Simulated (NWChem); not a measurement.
C$_{2}$H$_{5}$FO$_{2}$Si; SMILES [SiH2](F)OCC=O

```xyz
11

O      0.2985    -3.3184    -0.0990
C     -0.1685    -2.2718     0.2512
C      0.3369    -0.9306    -0.2333
O     -0.4350     0.0926     0.3269
Si    -0.4799     1.6688    -0.1625
F      0.9247     2.3968     0.1871
H     -1.0226    -2.1954     0.9745
H      1.4019    -0.8455     0.0539
H      0.3033    -0.9331    -1.3407
H     -1.5614     2.3157     0.6111
H     -0.6432     1.7443    -1.6391
```
Atoms are numbered in this order, from 1.

Program: NWChem. Pople sets run with spherical d functions. STO-3G and 3-21G are far too small for this property and stand as cheap habits. Structure relaxed at the PBE0/def2-SVP level. Vertical excitations in the gas phase; the lowest state need not have the same character in each row.

```csv
level,basis functions,"lowest excitation, singlet (eV)",oscillator strength of that lowest state,orbital gap (eV),relative time
"PBE0/3-21G, TDA",68,4.29,0.000,6.74,1
"PBE0/6-31G*, TDA",98,4.36,0.000,6.79,3
"PBE0/6-31+G*, TDA",122,4.33,0.000,6.68,6
"PBE0/def2-SVP, TDA",113,4.32,0.000,6.73,3
```

The last column is a rough cost ratio, cheapest run = 1.
